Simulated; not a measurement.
Consider the redistribution: `C[Si@H](O)[Si@H](O)F` + `CC[SiH2]O` → `CC[SiH](O)F` + `C[SiH](O)[SiH2]O`.

Calculated with an electronic-structure code (gas phase, PBE0-D4/def2-TZVP geometries, no zero-point term in ΔE). CBS: MP2 limit from def2 TZ/QZ plus the TZ coupled-cluster correction, frozen cores. Functionals use def2-TZVPP. B3LYP here is the variant with VWN-RPA as its local correlation; programs differ in this. Each species was taken in one conformer, which may not be the lowest.

`C[Si@H](O)[Si@H](O)F`:

```xyz
13

C    -0.518   -0.676    1.965
Si    0.627   -0.214    0.576
O     1.213    1.307    0.859
Si   -0.413   -0.121   -1.532
O     0.330    1.176   -2.224
F    -1.989    0.166   -1.405
H    -1.385   -0.014    1.995
H    -0.872   -1.704    1.846
H     0.004   -0.606    2.923
H     1.741   -1.207    0.500
H     1.413    1.827    0.076
H    -0.322   -1.305   -2.431
H     0.171    1.371   -3.149
```

`CC[SiH2]O`:

Cartesian coordinates in Å:
```
C 0.070 -0.674 -1.346
C 0.783 -0.470 -0.011
Si -0.021 0.817 1.077
O -1.584 0.433 1.455
H 0.022 0.255 -1.920
H -0.955 -1.024 -1.198
H 0.577 -1.416 -1.968
H 0.831 -1.413 0.545
H 1.823 -0.161 -0.175
H 0.019 2.133 0.372
H 0.690 0.922 2.376
H -2.253 0.598 0.791
```

`CC[SiH](O)F`:

Z-matrix (Å, degrees):
```
C
C 1 1.528
H 1 1.093 2 111.4
H 1 1.092 2 111.5 3 -120.0
H 1 1.092 2 111.5 3 119.7
Si 2 1.857 1 113.5 3 -59.1
H 2 1.097 1 110.7 3 178.7
H 2 1.096 1 110.6 3 62.1
F 6 1.602 2 107.4 1 178.5
O 6 1.635 2 113.2 1 -60.3
H 6 1.478 2 113.4 1 59.3
H 10 0.958 6 118.9 2 -54.3
```

`C[SiH](O)[SiH2]O`:

Z-matrix (Å, degrees):
```
C
Si 1 1.861
H 1 1.093 2 110.6
H 1 1.093 2 110.2 3 -119.3
H 1 1.092 2 111.2 3 120.6
O 2 1.656 1 108.8 3 177.2
Si 2 2.354 1 114.6 3 -66.5
H 2 1.494 1 108.7 3 56.6
H 6 0.961 2 114.6 1 145.5
O 7 1.667 2 100.3 1 -139.8
H 7 1.493 2 115.3 1 101.1
H 7 1.495 2 113.9 1 -22.1
H 10 0.958 7 118.3 2 178.8
```

```json
{"level": "PBE-D4", "ΔE (kcal/mol)": "-1.9", "difference from CCSD(T)/CBS": "0.3"}
{"level": "r2SCAN-D4", "ΔE (kcal/mol)": "-2.3", "difference from CCSD(T)/CBS": "-0.1"}
{"level": "PBE0-D4", "ΔE (kcal/mol)": "-2.2", "difference from CCSD(T)/CBS": "0.0"}
{"level": "B3LYP-D4", "ΔE (kcal/mol)": "-1.9", "difference from CCSD(T)/CBS": "0.3"}
{"level": "ωB97X-V", "ΔE (kcal/mol)": "-2.1", "difference from CCSD(T)/CBS": "0.1"}
{"level": "B2PLYP", "ΔE (kcal/mol)": "-2.1", "difference from CCSD(T)/CBS": "0.1"}
{"level": "PBE", "ΔE (kcal/mol)": "-2.0", "difference from CCSD(T)/CBS": "0.2"}
{"level": "r2SCAN", "ΔE (kcal/mol)": "-2.4", "difference from CCSD(T)/CBS": "-0.2"}
{"level": "PBE0", "ΔE (kcal/mol)": "-2.3", "difference from CCSD(T)/CBS": "-0.1"}
{"level": "B3LYP", "ΔE (kcal/mol)": "-1.9", "difference from CCSD(T)/CBS": "0.3"}
{"level": "SCS-MP2/def2-TZVPP", "ΔE (kcal/mol)": "-2.1", "difference from CCSD(T)/CBS": "0.1"}
{"level": "CCSD/def2-TZVPP", "ΔE (kcal/mol)": "-2.4", "difference from CCSD(T)/CBS": "-0.2"}
{"level": "HF/def2-QZVPP", "ΔE (kcal/mol)": "-2.2", "difference from CCSD(T)/CBS": "0.0"}
{"level": "MP2/def2-QZVPP", "ΔE (kcal/mol)": "-2.1", "difference from CCSD(T)/CBS": "0.1"}
{"level": "HF/CBS(def2)", "ΔE (kcal/mol)": "-2.1", "difference from CCSD(T)/CBS": "0.1"}
{"level": "MP2/CBS(def2)", "ΔE (kcal/mol)": "-2.1", "difference from CCSD(T)/CBS": "0.1"}
{"level": "CCSD(T)/CBS", "ΔE (kcal/mol)": "-2.2", "difference from CCSD(T)/CBS": "0"}
```

Largest T1 diagnostic among the species: 0.012.

CCSD(T)/CBS has its own doubt, a few kJ/mol and more with outer-core shells, so smaller differences from it don't rank the levels.

Wall times of runs on species here (12 to 13 atoms): PBE-D4/def2-TZVPP single point (4 runs), 1.2 to 7.5 s each on 2 to 4 threads; r2SCAN-D4/def2-TZVPP single point (4 runs), 2 to 10 s each on 2 to 4 threads; B3LYP-D4/def2-TZVPP single point (4 runs), 2.1 to 15 s each on 2 to 4 threads; MP2/def2-QZVPP single point (4 runs), 10 to 27 s each on 2 to 4 threads, plus one NVIDIA H100 GPU for one of the runs; PBE0-D4/def2-TZVP relaxation (4 runs), 13 to 71 s each on 2 to 4 threads, plus one NVIDIA H100 GPU for one of the runs; PBE0-D4/def2-TZVP vibrational analysis (3 runs), 65 s to 2.9 min each on 2 to 4 threads, plus one NVIDIA H100 GPU for one of the runs. They ran on various Arm Neoverse and Intel Xeon processors (where recorded). Some hosts and some GPUs were shared, so the times are rough. The program was a development build.
